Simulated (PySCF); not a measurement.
Compound: C7H4O3.
Numbering: `[CH2:1]=[C:2]=[C:3]([C:4]#[C:5][CH:6]=[O:7])[C:8](=[O:9])[OH:10]` (hydrogens: H11, H12 on C1; H13 on C6; H14 on O10)

The geometry is computed with GFN2-xTB (gas phase).

What internal coordinates does the optimisation give?

| bond | length (Å) | order |
| --- | --- | --- |
| C1=C2 | 1.284 | double |
| C2=C3 | 1.320 | double |
| C3–C4 | 1.410 | single |
| C4≡C5 | 1.209 | triple |
| C5–C6 | 1.422 | single |
| C6=O7 | 1.204 | double |
| C3–C8 | 1.490 | single |
| C8=O9 | 1.203 | double |
| C8–O10 | 1.338 | single |
| C1–H11, C1–H12 | 1.078 | single |
| C6–H13 | 1.109 | single |
| O10–H14 | 0.970 | single |

Bonds in one row agree within 0.01 Å and their mean is given. Orders are formal, as drawn. A selection of angles:
| angle | degrees |
| --- | --- |
| C2–C1–H11 | 121.9 |
| H11–C1–H12 | 116.3 |
| C1–C2–C3 | 179.2 |
| C2–C3–C4 | 121.4 |
| C2–C3–C8 | 120.1 |
| C4–C3–C8 | 118.4 |
| C3–C4–C5 | 177.6 |
| C4–C5–C6 | 178.8 |
| C5–C6–O7 | 125.7 |
| C5–C6–H13 | 112.4 |
| O7–C6–H13 | 122.0 |
| C3–C8–O9 | 124.8 |
| C3–C8–O10 | 111.9 |
| O9–C8–O10 | 123.3 |
| C8–O10–H14 | 110.2 |

Dihedral angles: C2–C3–C8–O9 0° (synperiplanar); H14–O10–C8–C3 180° (antiperiplanar).

O10 (acid hydroxyl oxygen) is bent (angle 110.2°). Of the pairs four or more bonds apart, C5···O10 is among the closest relative to their van der Waals radii: 3.37 Å, 105 % of the sum of Bondi's values. The C–O distances run from 1.203 Å (C8=O9, drawn double) to 1.338 Å (C8–O10, drawn single), a spread of 0.135 Å. The 6 C–C bonds span 1.209 Å (C4≡C5, drawn triple) to 1.490 Å (C3–C8, drawn single), a spread of 0.281 Å. The 10 heavy atoms lie in one plane (0.002 Å rms).

Point group: Cs (tolerance 0.08 Å). Stationary, but not proved a minimum. The numbers are those of one conformer (C2–C3–C8–O9 0°, C3–C8–O10–H 180°).

The B3LYP/pcJ-1 indirect spin-spin coupling run behind this (14 atoms in its input) took 54 s on one thread of Arm Neoverse V2, with a peak memory of 1.3 GiB. The host was shared with other jobs, which can slow a run.
